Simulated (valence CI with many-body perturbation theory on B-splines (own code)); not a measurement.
# Md⁹⁶⁺: magnetic and hyperfine properties of the levels

Computed by relativistic CI+MBPT: three valence electrons over a frozen Dirac-Fock core [He], radial functions for each j: 11 s, 11 p, 10 d, 8 f, 5 g, 2 h, with the one-electron correlation potential Σ1, the two-electron term Σ2, the three-electron term Σ3, Breit, model QED; selected CI, second order for the rest, scaled by the run's own slope (own B-spline code, finite nucleus).

The last digits are not significant, and no measured levels were compared; by estimate large intervals hold to a few tenths of a per cent, small ones and those within an open d or f shell to about a per cent.

A/g_I is the dipole constant over the nuclear g factor μ/I (μ in nuclear magnetons, uniformly magnetised nucleus), B/Q the quadrupole constant per barn. Both hold the static response of the core; the bare values leave it out. Large factors of s and p1/2 electrons are usually good to 5 to 10 %; those of open d and f shells near neutrality can be off by tens of per cent, and small factors of p3/2, d and f electrons come from cancelling terms and can be off by a factor of two or in sign, in half-filled shells by more. B is blank for J = 1/2, where it vanishes, and for nearly pure S terms. Energies count from the lowest level.

Levels are named by their leading jj configuration (3d3/2^4 stands for four electrons in 3d with j = 3/2), which in mixed levels can hold well under half, so a name can repeat and another be missing. Letters in brackets count levels of one name in rising energy.

| Level | E (eV) | g | A/g_I (MHz) | A/g_I bare | B/Q (MHz/b) | B/Q bare |
| --- | --- | --- | --- | --- | --- | --- |
| (2s^2 2p1/2) J=1/2 | 0 | 0.558 | 4.62e+07 | 4.61e+07 |  |  |
| (2s 2p1/2^2) J=1/2 | 478 | 1.922 | 1.25e+08 | 1.24e+08 |  |  |
| (2s^2 2p3/2) J=3/2 | 6541 | 1.263 | 2400000 | 2450000 | 5110000 | 5120000 |
| (2s 2p1/2 2p3/2) J=3/2 [a] | 6875 | 1.575 | 2.70e+07 | 2.68e+07 | 3980000 | 3990000 |
| (2s 2p1/2 2p3/2) J=5/2 | 6916 | 1.253 | 3.58e+07 | 3.56e+07 | 4800000 | 4800000 |
| (2s 2p1/2 2p3/2) J=3/2 [b] | 7041 | 0.942 | -2870 | 175000 | 2360000 | 2360000 |
| (2s 2p1/2 2p3/2) J=1/2 | 7044 | 1.275 | -5.33e+07 | -5.28e+07 |  |  |
| (2p1/2^2 2p3/2) J=3/2 | 7525 | 1.268 | 2260000 | 2370000 | 5010000 | 5020000 |
| (2s 2p3/2^2) J=5/2 | 13438 | 1.386 | 2.71e+07 | 2.69e+07 | 299000 | 299000 |
| (2s 2p3/2^2) J=1/2 | 13611 | 1.886 | 1.26e+08 | 1.25e+08 |  |  |
| (2s 2p3/2^2) J=3/2 | 13613 | 1.136 | -2.24e+07 | -2.21e+07 | -246000 | -246000 |
| (2p1/2 2p3/2^2) J=3/2 | 13983 | 1.404 | -6560000 | -6390000 | 121000 | 121000 |
| (2p1/2 2p3/2^2) J=5/2 | 13999 | 1.122 | 1.11e+07 | 1.12e+07 | -10900 | -10900 |
| (2p1/2 2p3/2^2) J=1/2 | 14097 | 0.558 | 4.65e+07 | 4.63e+07 |  |  |
| (2p3/2^3) J=3/2 | 20602 | 1.259 | 2310000 | 2410000 | -5160000 | -5170000 |
| (2s^2 3s) J=1/2 | 23063 | 1.958 | 3.71e+07 | 3.69e+07 |  |  |
| (2s^2 3p1/2) J=1/2 | 23211 | 0.629 | 1.43e+07 | 1.43e+07 |  |  |
| (2s 2p1/2 3s) J=1/2 [a] | 23379 | 2.342 | 7.51e+07 | 7.44e+07 |  |  |
| (2s 2p1/2 3s) J=3/2 | 23412 | 1.475 | 6.99e+07 | 6.93e+07 | -192000 | -193000 |
| (2s 2p1/2 3s) J=1/2 [b] | 23472 | 0.600 | 6.43e+07 | 6.40e+07 |  |  |
| (2s 2p1/2 3p1/2) J=1/2 [a] | 23501 | 0.214 | -3940000 | -3680000 |  |  |
| (2s 2p1/2 3p1/2) J=3/2 | 23533 | 1.030 | 6.24e+07 | 6.19e+07 | -184000 | -184000 |
| (2s 2p1/2 3p1/2) J=1/2 [b] | 23624 | 1.846 | 1.28e+08 | 1.27e+08 |  |  |
| (2p1/2^2 3s) J=1/2 | 23933 | 1.960 | 3.65e+07 | 3.62e+07 |  |  |
| (2p1/2^2 3p1/2) J=1/2 | 24043 | 0.621 | 1.46e+07 | 1.45e+07 |  |  |
| (2s^2 3p3/2) J=3/2 | 25144 | 1.303 | 752000 | 772000 | 1680000 | 1690000 |
| (2s^2 3d3/2) J=3/2 | 25225 | 0.769 | 474000 | 475000 | 330000 | 331000 |
| (2s 2p1/2 3p3/2) J=3/2 [a] | 25458 | 1.375 | 5260000 | 5220000 | 1660000 | 1660000 |
| (2s 2p1/2 3p3/2) J=5/2 | 25494 | 1.275 | 3.48e+07 | 3.46e+07 | 1480000 | 1480000 |
| (2s 2p1/2 3p3/2) J=3/2 [b] | 25504 | 1.211 | 1.91e+07 | 1.90e+07 | 491000 | 492000 |
| (2s 2p1/2 3p3/2) J=1/2 | 25509 | 1.347 | -5.63e+07 | -5.58e+07 |  |  |
| (2s 2p1/2 3d3/2) J=3/2 [a] | 25525 | 0.582 | -9140000 | -9000000 | 315000 | 317000 |
| (2s 2p1/2 3d3/2) J=5/2 | 25562 | 0.958 | 3.48e+07 | 3.45e+07 | 148000 | 149000 |
| (2s 2p1/2 3d3/2) J=3/2 [b] | 25582 | 1.084 | 3.29e+07 | 3.25e+07 | 214000 | 215000 |
| (2s 2p1/2 3d3/2) J=1/2 | 25588 | 0.457 | -5.69e+07 | -5.64e+07 |  |  |
| (2s^2 3d5/2) J=5/2 | 25670 | 1.172 | 321000 | 319000 | 341000 | 343000 |
| (2s 2p1/2 3d5/2) J=5/2 [a] | 25976 | 1.280 | 7140000 | 7050000 | 328000 | 330000 |
| (2p1/2^2 3p3/2) J=3/2 | 25988 | 1.272 | -4980000 | -4910000 | 1420000 | 1420000 |
| (2s 2p1/2 3d5/2) J=7/2 | 26011 | 1.189 | 2.48e+07 | 2.46e+07 | 137000 | 138000 |
| (2s 2p1/2 3d5/2) J=5/2 [b] | 26027 | 1.066 | 3080000 | 3090000 | 398000 | 399000 |

Run time: the run behind this took 71 s on one thread of Arm Neoverse V2. The host was shared, so the time is rough.
